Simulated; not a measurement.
All-electron atom: Ra54+ in [Ar] 3d10 4s2 4p4 (the NIST ground configuration). Method: Dirac Kohn-Sham, exchange-only PBE, spin-unpolarised, spherical densities, finite nucleus; open shells fill j = l - 1/2 first; Fermi nuclear charge, rms radius 5.7211 fm; computed with a radial shooting solver on a logarithmic mesh with Libxc functionals.

Radial electron density D(r) = 4 pi r^2 rho(r):

r (bohr)  D(r) (e/bohr)
0.00116           22.21
0.001475          30.41
0.001875          40.99
0.002384          54.18
0.003006          69.32
0.003821          86.79
0.004858          104.6
0.006176          120.3
0.007851          130.7
0.009901          133.5
0.01259           128.7
0.016             120.4
0.02034           117.5
0.02565           127.1
0.03261           148.2
0.04146           164.6
0.0527            158.0
0.067             134.0
0.08449           124.4
0.1074            140.8
0.1365            144.5
0.1736            103.2
0.2189            56.70
0.2783            37.47
0.3538            25.37
0.4497            9.121
0.5717            1.317
0.721           0.07044
0.9166        0.0008967

D(r) has 3 maxima, at r = 0.00959, 0.0442, 0.125 bohr, and minima at 0.0194, 0.0812 bohr, inside which lie 2.07, 10.91 electrons.

Run time: the run behind this took 0.07 s of wall time on one thread (processor not recorded).
